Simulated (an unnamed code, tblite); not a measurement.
Forces on Cu(AsH3)(CN) (CH3AsCuN) at its B3LYP-D4/def2-SVP geometry. Charge 0, multiplicity 1.

The xTB rows come from tblite.

GFN1-xTB (tblite), largest force 1.41 eV/Å:

```xyz
7
positions Å, forces eV/Å
Cu   -0.703   -0.258   -0.583    0.522    0.171    0.444
As    1.018    0.334    0.867    0.419    0.161    0.344
H     2.039   -0.695    1.301   -0.500    0.712   -0.149
H     0.689    0.882    2.239    0.366   -0.296   -0.747
H     1.989    1.416    0.447   -0.463   -0.636    0.401
C    -2.085   -0.703   -1.767   -1.040   -0.332   -0.888
N    -2.946   -0.977   -2.504    0.695    0.220    0.595
```

GFN2-xTB (tblite), largest force 1.56 eV/Å:

```
Cu -0.133 -0.040 -0.117
As 0.188 0.068 0.157
H -0.217 0.529 0.001
H 0.371 -0.158 -0.408
H -0.198 -0.392 0.373
C -1.153 -0.368 -0.983
N 1.142 0.361 0.977
```

PBE-D4/def2-TZVP (unnamed code), largest force 0.79 eV/Å:

```
Cu -0.086 -0.020 -0.079
As -0.261 -0.083 -0.224
H 0.060 -0.063 0.026
H -0.017 0.031 0.084
H 0.063 0.063 -0.018
C 0.583 0.182 0.505
N -0.342 -0.110 -0.294
```

Wall times with 7 atoms in the input: PBE-D4/def2-TZVP single point in the unnamed code, 2 s on 4 threads. They ran on Arm Neoverse V2. The times give a sense of scale. The hosts were shared with other jobs. The unnamed code was a development build.
